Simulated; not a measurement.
The californium ion Cf3+, configuration [Xe] 4f14 5d10 5f11 6p6 (not the ground configuration). All-electron calculation, Dirac Kohn-Sham, PBE, spin-unpolarised, spherical densities, point nucleus; open shells fill j = l - 1/2 first. Program: a radial shooting solver on a logarithmic mesh with Libxc functionals.

Normalised radial functions P(r) = r R(r) (large component), r in bohr:

```
   r/bohr * 6p3/2 (the largest magnitude, 0.909, reaches the edge; | marks zero)
 0.001724                             *
 0.002336                             *
 0.003192                             *
 0.004326                             |*
 0.005862                             |*
 0.007945                             | *
  0.01077                             | *
  0.01459                             |  *
  0.01978                             |   *
   0.0268                             |    *
  0.03633                             |    *
  0.04923                             | *
  0.06726                           * |
  0.09115                       *     |
   0.1235                       *     |
   0.1674                             |*
   0.2269                             |        *
   0.3075                             |      *
   0.4168                       *     |
   0.5648               *             |
   0.7655                         *   |
    1.037                             |               *
    1.406                             |                          *
    1.921                             |                      *
    2.603                             |           *
    3.528                             |   *
    4.782                             |*
     6.48                             *
```

6p3/2: eigenvalue -48.082 eV, 4 radial nodes at r = 0.0576, 0.161, 0.365, 0.816 bohr, <r> = 1.67 bohr, 90 % of the charge inside 2.41 bohr.

The run behind this needed 0.23 s of wall time on one thread (processor not recorded).
